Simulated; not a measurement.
One group Y is varied and pulled off as a radical: Y-SnCl3. Isolated molecules, 0 K electronic values unless said otherwise. Each species was relaxed from one start; no search for lower structures was made at this level. In the def2 sets, heavy atoms carry core potentials. Strings in code marks are SMILES.

Calculation: CAM-B3LYP-D3(BJ)/def2-TZVP // PBE0-D3(BJ)/def2-SVP. All candidates: neutral, multiplicity 1.

```json
{
  "LUMO": "-1.42 eV",
  "HOMO": "-9.00 eV",
  "HOMO–LUMO gap": "7.58 eV"
}
```

### Question
Name which member has these values.
(A) `C[CH](C)[Sn]([Cl])([Cl])[Cl]`
(B) `CCC[CH2][Sn]([Cl])([Cl])[Cl]` (C–C–C–C torsion 180°, C–C–C–Sn torsion -180°)
(C) `C=C[CH2][Sn]([Cl])([Cl])[Cl]` (C–C–C–Sn torsion 99°)
(D) `C=[CH][Sn]([Cl])([Cl])[Cl]`

### Answer
C, `C=C[CH2][Sn]([Cl])([Cl])[Cl]` (C–C–C–Sn torsion 99°). The others give `CCC[CH2][Sn]([Cl])([Cl])[Cl]` (C–C–C–C torsion 180°, C–C–C–Sn torsion -180°): -1.16 eV, -9.91 eV, 8.75 eV; `C[CH](C)[Sn]([Cl])([Cl])[Cl]`: -1.19 eV, -9.68 eV, 8.49 eV; `C=[CH][Sn]([Cl])([Cl])[Cl]`: -1.26 eV, -10.40 eV, 9.13 eV
